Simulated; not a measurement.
Reactions of CH₇GaSSi, SMILES `C[SiH2][S][GaH2]`.

Computed with an electronic-structure code on PBE0-D4/def2-TZVP structures; ΔE is electronic, products minus reactants. CCSD(T)/CBS adds triple-zeta CCSD(T) − MP2 to the extrapolated MP2 energy (def2 sets, frozen cores). This one scheme is used for every species. DFT in def2-TZVPP. B3LYP here is the variant with VWN-RPA as its local correlation; programs differ in this. def2 core potentials past Kr. For Ga, Se, Te outer-core shells are correlated without core-valence functions, which leaves a few kJ/mol of doubt a bond. Scalar relativity is left out up to krypton. Each species was taken in one conformer, which may not be the lowest.

```tsv
reaction	PBE0-D4 (kJ/mol)	B3LYP-D4 (kJ/mol)	HF/CBS(def2) (kJ/mol)	CCSD(T)/CBS(def2) (kJ/mol)
`C[SiH2][S][GaH2]` + `OCO` → `C[SiH2]OCO` + `[SH][GaH2]`	-15	-27	-44	-23
`C[SiH2][S][GaH2]` + `OB(O)[TeH]` → `C[SiH2][Te]B(O)O` + `[SH][GaH2]`	-5	-4	-5	-6
`C[SiH2][S][GaH2]` + `N[SiH](O)O` → `C[SiH2]N[SiH](O)O` + `[SH][GaH2]`	12	5	-6	8
`C[SiH2][S][GaH2]` + `B[SeH]` → `B[Se][SiH2]C` + `[SH][GaH2]`	5	6	3	4
`C[SiH2][S][GaH2]` + `[NH2][AlH2]` → `C[SiH2][NH][AlH2]` + `[SH][GaH2]`	15	9	-4	10
```

Largest T1 diagnostic: 0.013, for `[SH][GaH2]`.

Wall-clock times of runs on species here: PBE0-D4/def2-TZVP vibrational analysis (6 runs), 30 s to 1.7 min each. They ran on 2 threads of AMD EPYC 7R13 (where recorded), plus one NVIDIA H100 GPU for one of the runs. Some shared hosts and GPUs; development build.
